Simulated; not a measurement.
Ta II, configuration [Xe] 4f14 5d3 6s1. All-electron calculation, Dirac Kohn-Sham, PBE, spin-unpolarised, spherical densities, finite nucleus; open shells fill j = l - 1/2 first; Fermi nuclear charge, rms radius 5.3507 fm. Program: a radial shooting solver on a logarithmic mesh with Libxc functionals.

Radial electron density D(r) = 4 pi r^2 rho(r):

| r (bohr) | D(r) (e/bohr) |
|---|---|
| 0.002694 | 30.91 |
| 0.003652 | 44.96 |
| 0.004949 | 62.25 |
| 0.006707 | 80.73 |
| 0.00909 | 96.14 |
| 0.01232 | 103.1 |
| 0.0167 | 99.42 |
| 0.02263 | 91.93 |
| 0.03067 | 95.74 |
| 0.04156 | 116.8 |
| 0.05633 | 133.0 |
| 0.07634 | 119.3 |
| 0.1043 | 102.7 |
| 0.1413 | 117.7 |
| 0.1916 | 110.8 |
| 0.2596 | 68.60 |
| 0.3518 | 66.38 |
| 0.4768 | 70.19 |
| 0.6462 | 41.45 |
| 0.8758 | 21.12 |
| 1.187 | 13.21 |
| 1.609 | 6.489 |
| 2.18 | 2.539 |
| 2.955 | 1.072 |
| 4.005 | 0.3658 |
| 5.427 | 0.06470 |
| 7.355 | 0.004234 |

D(r) has 4 maxima, at r = 0.0128, 0.0572, 0.159, 0.426 bohr, and minima at 0.0249, 0.103, 0.302 bohr, inside which lie 2.02, 11.09, 29.89 electrons.

The run behind this took 0.39 s of wall time on one thread of Intel Xeon Platinum 8259CL. The host was shared with other jobs.
